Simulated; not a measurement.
Basis sets compared for nido-2,3-C2B4H8 (F for H, site b on B) (C2H7B4F). Total charge 0; singlet. Geometry B3LYP-D4/def2-SVP. The program on 4 threads of Arm Neoverse V1 on a shared host; times are rough, and most runs start from earlier orbitals.

```xyz
14

B     0.0363    1.3680    0.3612
B     0.2790   -1.3866    0.0513
B    -0.2404   -0.1633    1.2635
B    -0.8312   -0.0322   -0.3644
C     0.5175    0.8769   -1.0026
C     0.6415   -0.5314   -1.1611
F    -0.8666   -0.3502    2.4347
H     0.4677    1.5091   -1.8940
H    -0.3854    2.4442    0.6684
H     0.0555   -2.5603    0.1054
H    -1.9459   -0.0828   -0.7875
H     0.6843   -0.9503   -2.1707
H     0.7135    0.8414    1.3504
H     0.8742   -0.9823    1.1453
```

Another isomer (singlet) lies 0.05 eV lower at PBE0-D4/def2-TZVP; other spin states weren't run for this one.

Binding counts from free atoms (B doublet, C triplet, F doublet, H doublet) in the same basis, without a counterpoise term.

```csv
level,functions,energy (Eh),HOMO (eV),LUMO (eV),binding per atom (eV),wall time
PBE-D4/def2-SVP,133,-279.1638,-6.63,-1.45,4.48,1.4 s
PBE0-D4/def2-SVP,133,-279.2061,-7.75,-0.53,4.42,1.7 s
```

(1) Estimate the rows for PBE-D4/def2-TZVP (with forces), PBE0-D4/def2-TZVP.

Answers

(1) 
```csv
level,functions,energy (Eh),HOMO (eV),LUMO (eV),binding per atom (eV),wall time
PBE-D4/def2-TZVP (with forces),259,-279.4691,-6.68,-1.56,4.41,3.6 s
PBE0-D4/def2-TZVP,259,-279.5076,-7.75,-0.62,4.35,4.2 s
```
